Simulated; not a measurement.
NbCpO(NMe2)2 (C9H17N2NbO), relaxed as a singlet with RKS r2SCAN-D4/def2-SVP, starting from the GFN2-xTB geometry. Force threshold 0.03 eV/Å.

In the def2 sets Nb takes a core potential; there is no spin–orbit coupling. The relaxation made no stability test and no search for a lower SCF solution.

Start:

```csv
atom,x (Å),y (Å),z (Å)
Nb1,-0.5200,-0.1921,0.5130
C2,0.0356,-2.0820,-1.1992
C3,-1.3397,-1.7998,-1.2818
C4,-1.9299,-2.1209,-0.0371
C5,-0.9069,-2.5951,0.8166
C6,0.3082,-2.5635,0.0939
H7,0.7393,-2.0484,-2.0226
H8,-1.8788,-1.5204,-2.1795
H9,-2.9932,-2.1470,0.1750
H10,-1.0556,-3.0436,1.7927
H11,1.2533,-2.9706,0.4339
O12,-1.3891,0.3540,1.8617
N13,-0.9062,1.3049,-0.7172
C14,-1.7820,2.4245,-0.4334
C15,-0.2883,1.4841,-2.0129
H16,-1.2157,3.3677,-0.4321
H17,-2.2347,2.2797,0.5494
H18,-2.5736,2.5033,-1.1921
H19,0.3522,0.6350,-2.2665
H20,-1.0507,1.5884,-2.7999
H21,0.3292,2.3956,-2.0280
N22,1.3000,0.2792,1.1208
C23,2.4872,0.2065,0.2979
C24,1.6393,0.8159,2.4237
H25,2.9226,1.2072,0.1516
H26,2.2613,-0.2128,-0.6866
H27,3.2563,-0.4222,0.7727
H28,0.7350,0.8606,3.0347
H29,2.3870,0.1832,2.9237
H30,2.0580,1.8286,2.3273
```

(1) Estimate the energy that the relaxation releases and the steps that it takes.

(2) Does the start keep its bonding and symmetry?

(3) Predict the relaxed structure.

Answers

(1) 6.1 kcal/mol, in 10 steps; 1.8 min on 4 threads of Arm Neoverse V2 on a shared host. No frequencies were taken in this run, so the end may be a saddle point.

(2) By distances, no bond broke or formed. The bond that changes most is Nb1–C4, from 2.45 to 2.50 Å (atoms count from 1). Point group Cs at the start, Cs at the end, both within 0.05 Å.

(3) 
```xyz
30

Nb   -0.493   -0.108    0.531
C     0.063   -1.983   -1.181
C    -1.329   -1.715   -1.265
C    -1.925   -2.076   -0.025
C    -0.897   -2.553    0.832
C     0.333   -2.485    0.120
H     0.798   -1.819   -1.971
H    -1.852   -1.304   -2.130
H    -2.979   -1.977    0.236
H    -1.027   -2.882    1.863
H     1.311   -2.771    0.508
O    -1.451    0.289    1.901
N    -0.933    1.353   -0.771
C    -1.938    2.374   -0.551
C    -0.321    1.465   -2.074
H    -1.499    3.390   -0.642
H    -2.375    2.277    0.452
H    -2.757    2.306   -1.298
H     0.451    0.692   -2.228
H    -1.066    1.360   -2.894
H     0.172    2.451   -2.205
N     1.373    0.283    1.153
C     2.533    0.148    0.304
C     1.727    0.656    2.508
H     3.103    1.099    0.248
H     2.252   -0.123   -0.727
H     3.233   -0.632    0.675
H     0.827    0.770    3.126
H     2.384   -0.104    2.982
H     2.283    1.617    2.522
```
Bond lengths: 5 × C–C 1.42 Å; 5 × C–Nb 2.50 to 2.60 Å; 4 × C–N 1.44 to 1.45 Å; 2 × N–Nb 2.01 Å; 1 × Nb–O 1.72 Å; 17 × C–H 1.09 to 1.11 Å.
